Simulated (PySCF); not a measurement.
C5H6O, SMILES [C@@H]1(C=CO1)C=C. Atoms are numbered in the order given.

```xyz
12

C      1.9825     0.2640     0.7525
C      1.3754    -0.0548    -0.3898
C     -0.0691     0.2058    -0.6798
C     -1.0466    -0.9603    -0.6220
C     -1.6156    -0.3119     0.4018
O     -0.7903     0.7913     0.4492
H      1.4301     0.7539     1.5591
H      3.0425     0.0442     0.9097
H      1.9291    -0.5410    -1.2029
H     -0.1942     0.8594    -1.5608
H     -1.1930    -1.8862    -1.1720
H     -2.4517    -0.4171     1.0979
```

The structure is a stationary point at ωB97X-D3(BJ)/def2-SVP. The structure was generated by enumeration; whether it is a known compound was not checked. One conformer was computed; it need not be the lowest.

Two levels are set side by side: PBE/pcSseg-1 (PySCF) and KT2/pcSseg-1 (PySCF). GIAO shifts against H2O (¹⁷O), TMS (¹H), TMS (¹³C) at the same level; non-relativistic, no solvent, atoms listed together averaged. Differences are taken from unrounded values.

```csv
quantity,PBE
δ(¹³C) of C1 (ppm),120.0
δ(¹³C) of C2 (ppm),143.8
δ(¹³C) of C3 (ppm),98.0
δ(¹³C) of C4 (ppm),116.3
δ(¹³C) of C5 (ppm),164.3
δ(¹⁷O) of O6 (ppm),204.3
δ(¹H) of H9 (ppm),6.45
δ(¹H) of H10 (ppm),6.23
δ(¹H) of H11 (ppm),6.18
δ(¹H) of H12 (ppm),7.23
```

Task: These are the PBE values. What does KT2 give? (The exact figures need the calculation; the answer reports its results.)

Result: 
| quantity | KT2 | PBE minus KT2 |
|---|---|---|
| δ(¹³C) of C1 (ppm) | 112.2 | 7.8 |
| δ(¹³C) of C2 (ppm) | 135.8 | 8.0 |
| δ(¹³C) of C3 (ppm) | 95.8 | 2.2 |
| δ(¹³C) of C4 (ppm) | 111.2 | 5.0 |
| δ(¹³C) of C5 (ppm) | 158.0 | 6.3 |
| δ(¹⁷O) of O6 (ppm) | 192.4 | 11.8 |
| δ(¹H) of H9 (ppm) | 6.30 | 0.15 |
| δ(¹H) of H10 (ppm) | 6.28 | -0.04 |
| δ(¹H) of H11 (ppm) | 6.14 | 0.04 |
| δ(¹H) of H12 (ppm) | 7.28 | -0.06 |

Rough cost on one machine, each run with all the roots and properties that it gave: KT2 against PBE within a factor of 2.
